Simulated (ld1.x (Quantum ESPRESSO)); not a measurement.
astatine (At), TM: configuration errors across variants

- Element: At
- Generator: ld1.x (Quantum ESPRESSO) 7.5
- Type: norm-conserving Troullier–Martins (Kleinman–Bylander form)
- Functional: PBE
- Relativity: scalar-relativistic
- Frozen core: [Xe] 4f14 5d10
- Valence charge: 7
- Reference configuration: 6s2 6p5
- Partial waves: 6s (bound): rc 1.35 bohr; 6d channel at 0.2 Ry: rc 1.35 bohr; 6p (bound): rc 1.75 bohr
- Local potential: the p channel
- Core correction: none

All-electron excitation energies from the reference (eV): (1) 6s2 6p4 10.484; (2) 6s2 6p3 29.187; (3) 6s2 6p2 56.813; (4) 6s2 6p5.3 -1.676; (5) 6s2 6p1 93.928; (6) 6s1 6p6 12.865; (7) 6s2 6p4.5 4.267.

1 further variants failed, have other tests or too few solved ones, and are left out.

A true bound ghost makes a file unfit for plane-wave use even where its test errors are small: the radial tests pick states by their node count and pass the ghost by.

Errors AE − PS in meV (a dash: test not solved or not reliable):

```tsv
change	(1)	(2)	(3)	(4)	(5)	(6)	(7)	bound ghosts
base	-5.5	-23	-65	+0.8	-134	+36	-2.0	s
all radii scaled by about 0.83 (s 1.12, p 1.46, d 1.12 bohr)	+12	+72	+200	+1.6	+362	+162	+1.6	s, d
all radii scaled by about 0.92 (s 1.24, p 1.60, d 1.24 bohr)	-1.3	-2.0	-15	+1.0	-66	+56	-1.1	s, d
all radii scaled by about 0.95 (s 1.28, p 1.66, d 1.28 bohr)	-2.9	-10.0	-33	+1.0	-87	+54	-1.4	s, d
all radii scaled by about 1.10 (s 1.48, p 1.92, d 1.48 bohr)	-5.7	-20	-45	+0.8	-59	+6.0	-2.1	none
all radii scaled by about 1.24 (s 1.68, p 2.18, d 1.68 bohr)	-6.7	-25	-60	+0.8	-90	+1.6	-2.3	d
all radii scaled by about 1.33 (s 1.80, p 2.34, d 1.80 bohr)	-6.5	-25	-61	+0.8	-96	+3.3	-2.3	d
all radii scaled by about 1.39 (s 1.88, p 2.42, d 1.88 bohr)	-6.4	-25	-60	+0.8	-97	+3.6	-2.3	d
```

(1) Give the same row for: all radii scaled by about 1.16 (s 1.56, p 2.02, d 1.56 bohr).

Results:

(1) -6.3, -23, -54, +0.8, -77, +5.3, -2.2; bound ghosts: none.

Timing: 9 timed runs behind this needed 1.6 to 2.8 s of wall time each (median 1.9 s), on one thread (processor not recorded).
